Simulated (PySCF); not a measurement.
**19F shieldings along a series**

GIAO PBE0/pcSseg-1 on GFN2-xTB geometries (PySCF 2.14, gas phase, non-relativistic):

```csv
SMILES,Hirshfeld charge (e) of F,σ(F) (ppm)
C#C[Si@@H]1[C@@H](F)[C@@H]1OC,-0.124,421.7
C#C[Si@H]1[C@H](C(=C)C)[C@@H]1F,-0.099,440.8
C#C[Si@@H]1[C@H](C=O)[C@@H]1F,-0.097,435.6
C#C[Si@H]1[C@H](C#N)[C@@H]1F,-0.099,430.5
C#C[Si@@H]1[C@@H](F)[C@@H]1C=C,-0.117,418.8
C#C[Si@@H]1[C@H](Cl)[C@@H]1F,-0.104,435.0
C#C[Si@H]1[C@H](F)[C@@H]1N=C,-0.098,440.0
[H]/N=C/[C@H]1[C@H](F)[Si@H]1C#C,-0.114,421.0
C#C[Si@H]1[C@H](F)[C@@H]1OC(C)C,-0.101,441.6
```

(1) Fit σ(F) as a line in the Hirshfeld charge of F. How well does it hold?

(2) A further member, `C#C[Si@@H]1[C@H](F)[C@@H]1SC`, has x = -0.099. What does the line predict, and what does the calculation give?

## Answers

(1) σ = 515.8 + 794.5 x, with x in e; correlation +0.87, rms deviation 4.3 ppm, largest 6.6 ppm at `C#C[Si@H]1[C@H](C#N)[C@@H]1F`. A charge says how many electrons sit at the atom, not how easily they circulate, so such a line holds only within like compounds.

(2) The line gives 437.1 ppm; the calculation 440.8 ppm, a difference of 3.7 ppm, within the usual scatter of the fit.

Timing: 10 timed runs behind this (PBE0/pcSseg-1 NMR shielding; inputs of 11 to 21 atoms) took 21 s to 1.9 min of wall time each (median 48 s), on one thread of Arm Neoverse N1 or Arm Neoverse V2. The hosts were shared with other jobs, which can slow a run.
